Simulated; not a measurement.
Values are calculated unless marked as measured or tabulated.
Cf3+, configuration [Rn] 5f9. Level of theory: scalar-relativistic Kohn-Sham, r2SCAN, spin-unpolarised, spherical densities, finite nucleus; meta-GGA in the generalised Kohn-Sham scheme; Fermi nuclear charge, rms radius 5.84 fm (estimated from 0.836 A^(1/3) + 0.57 fm) (a radial shooting solver on a logarithmic mesh with Libxc functionals).

Local quantities along the radius. ELF = 1/(1 + alpha^2) is the electron localisation function; alpha = (tau - tau_W)/tau_unif compares the Pauli kinetic energy density with that of the uniform gas; s = |grad rho|/(2 (3 pi^2)^(1/3) rho^(4/3)) is the reduced gradient; -r V(r) is the screened charge that the Kohn-Sham potential presents (atomic units). tau is taken from the large components.

r (bohr),ELF,alpha,s,-r V(r)
0.001227,0.999,0.02266,0.8647,97.18
0.001649,0.999,0.02797,0.7759,96.88
0.0022,0.999,0.03608,0.7173,96.48
0.002957,0.998,0.05005,0.6831,95.94
0.003944,0.994,0.07460,0.6740,95.26
0.005303,0.985,0.1245,0.6887,94.35
0.007073,0.950,0.2299,0.7226,93.22
0.009509,0.814,0.4780,0.7568,91.71
0.01268,0.520,0.9605,0.7219,89.74
0.01705,0.337,1.403,0.5240,87.36
0.02274,0.449,1.108,0.3143,84.50
0.03058,0.691,0.6690,0.2994,80.96
0.04078,0.733,0.6028,0.4068,76.70
0.05483,0.493,1.014,0.4723,71.45
0.07313,0.362,1.328,0.2802,65.54
0.09832,0.633,0.7614,0.2205,59.07
0.1311,0.655,0.7258,0.3959,51.89
0.1763,0.322,1.452,0.3540,43.88
0.2352,0.567,0.8742,0.1596,36.50
0.3136,0.700,0.6542,0.3788,29.20
0.4217,0.348,1.368,0.5355,22.32
0.5624,0.483,1.035,0.2585,16.93
0.7562,0.611,0.7971,0.4104,12.09
1.009,0.428,1.156,0.5057,8.428
1.356,0.509,0.9823,0.5504,6.061
1.808,0.531,0.9403,0.9039,4.701
2.431,0.231,1.825,1.898,3.743
3.243,0.018,7.290,4.852,3.364
4.36,0.000,67.76,16.85,3.139

On this mesh the ELF has minima near r = 0.017, 0.073, 0.18, 0.49, 1.0 bohr, which separate the shells, and maxima near 0.035 (0.74), 0.11 (0.70), 0.31 (0.70), 0.65 (0.63), 1.6 (0.56).

Self-consistent cycle (total energy in hartree, residual of the potential): 1: -32881.96452, 2e+01; 2: -32908.99417, 1e+01; 3: -32914.92712, 2e+00; 4: -32914.92231, 1e+00; 5: -32915.15691, 4e-01; 6: -32915.23096, 7e-02; 7: -32915.23418, 7e-03; 8: -32915.23416, 4e-03; 9: -32915.23416, 2e-04; 10: -32915.23416, 1e-04; 11: -32915.23416, 2e-05; 12: -32915.23416, 4e-06.

Cost: the run behind this needed 0.18 s on one thread (processor not recorded).
